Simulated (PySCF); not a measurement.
Screening by computed properties: pick the candidate that meets the target.

Species are written as SMILES; each is one conformer at its optimised geometry, gas phase (atoms past krypton carry core potentials, spin–orbit coupling is left out); the electronic structure was computed with PySCF and density fitting.

The conformers computed, where there is a choice (atom-mapped SMILES and torsion angles):
- `[CH2:1]=[CH:2][NH:3][C:4](=[O:5])[CH2:6][O:7][CH3:8]`: C1–C2–N3–C4 -179°, C2–N3–C4–O5 0°, N3–C4–C6–O7 20°, C4–C6–O7–C8 82°
- `[CH2:1]=[CH:2][CH:3]1[CH2:4][CH2:5]1`: C1–C2–C3–C4 -14°
- `[CH3:1][CH2:2][CH2:3][CH2:4][C:5](=[O:6])[NH:7][CH3:8]`: C1–C2–C3–C4 180°, C2–C3–C4–C5 -174°, C3–C4–C5–O6 14°, C4–C5–N7–C8 -178°
- `[CH2:1]=[C:2]=[CH:3][CH2:4][CH3:5]`: C2–C3–C4–C5 -115°

Problem. Wanted: electronic spatial extent ⟨r²⟩ about the centre of nuclear charge above 420 bohr² (B3LYP/def2-SVPD) and lowest singlet excitation below 5.4 eV (TDDFT B3LYP/def2-SVPD), at PBE0-D3(BJ)/def2-SVP geometries. Which candidate meets both?
A. `C=CNC(=O)COC`
B. `C(C)CCC(NC)=O`
C. `C1CC12CC2`
D. `C=CC1CC1`

Solution. A. Computed values:
| species | electronic spatial extent ⟨r²⟩ about the centre of nuclear charge | lowest singlet excitation |
| --- | --- | --- |
| C1CC12CC2 | 399 bohr² | 7.46 eV |
| C=CC1CC1 | 442 bohr² | 6.62 eV |
| C=CNC(=O)COC | 1180 bohr² | 5.10 eV |
| C(C)CCC(NC)=O | 1714 bohr² | 5.75 eV |

Problem. Wanted: vertical ionisation energy between 9.26 eV and 9.8 eV (ΔSCF B3LYP/def2-SVPD) and HOMO–LUMO gap above 6 eV (B3LYP/def2-SVPD), at PBE0-D3(BJ)/def2-SVP geometries. Which candidate meets both?
A. `B[c-]12->[Hf+]345([Cl])([Cl])([Cl])<-[cH]([cH]->3[cH]->41)[cH]->52`
B. `C=CC1CC1`
C. `C1CC12CC2`
D. `C=C=CCC`

Solution. D. Computed values:
```
                                                           species  vertical ionisation energy  HOMO–LUMO gap
                                                          C=CC1CC1                     9.20 eV        6.91 eV
                                                           C=C=CCC                     9.32 eV        7.02 eV
B[c-]12->[Hf+]345([Cl])([Cl])([Cl])<-[cH]([cH]->3[cH]->41)[cH]->52                     9.73 eV        4.99 eV
                                                         C1CC12CC2                     9.89 eV        8.37 eV
```

Problem. Wanted: smallest rotational constant below 0.8 GHz (PBE0-D3(BJ)/def2-SVP) and static isotropic polarisability above 75 au (B3LYP/def2-SVPD), at PBE0-D3(BJ)/def2-SVP geometries. Which candidate meets both?
A. `CCCCC(=O)NC`
B. `O(CC(=O)NC=C)C`
C. `C=C=CCC`
D. `C=CC1CC1`

Solution. A. Computed values:
| species | smallest rotational constant | static isotropic polarisability |
| --- | --- | --- |
| CCCCC(=O)NC | 0.680 GHz | 88.1 au |
| O(CC(=O)NC=C)C | 1.012 GHz | 82.8 au |
| C=C=CCC | 2.244 GHz | 67.1 au |
| C=CC1CC1 | 3.325 GHz | 60.0 au |

Problem. Wanted: lowest triplet excitation (Tamm–Dancoff) below 5 eV (TDA B3LYP/def2-SVPD) and HOMO energy above -7.8 eV (B3LYP/def2-SVPD), at PBE0-D3(BJ)/def2-SVP geometries. Which candidate meets both?
A. spiropentane, `C1C2(CC2)C1`
B. GeH2Me(NHiPr), `[GeH2]([CH3])[NH]C(C)C`
C. Hf(C5H4BH2)Cl3, `B[c-]12->[Hf+]345([Cl])([Cl])([Cl])<-[cH]([cH]->3[cH]->41)[cH]->52`
D. ethenylcyclopropane, `C1C(C1)C=C`

Solution. D. Computed values:
```
                                                                           species  lowest triplet excitation (Tamm–Dancoff)  HOMO energy
Hf(C5H4BH2)Cl3, B[c-]12->[Hf+]345([Cl])([Cl])([Cl])<-[cH]([cH]->3[cH]->41)[cH]->52                                   3.67 eV     -7.98 eV
                                                   ethenylcyclopropane, C1C(C1)C=C                                   4.32 eV     -6.92 eV
                                             GeH2Me(NHiPr), [GeH2]([CH3])[NH]C(C)C                                   5.37 eV     -6.22 eV
                                                         spiropentane, C1C2(CC2)C1                                   7.34 eV     -7.62 eV
```

Wall times with 13 to 21 atoms in the input: TDDFT B3LYP/def2-SVPD (7 runs), 44 s to 8.9 min each; PBE0-D3(BJ)/def2-SVP geometry optimisation (4 runs), 16 s to 3.1 min each. They ran on one thread of Arm Neoverse V1 or Intel Xeon at 2.5 GHz (where recorded). This isn't a like-for-like benchmark. Some hosts were shared with other jobs, which can slow a run.
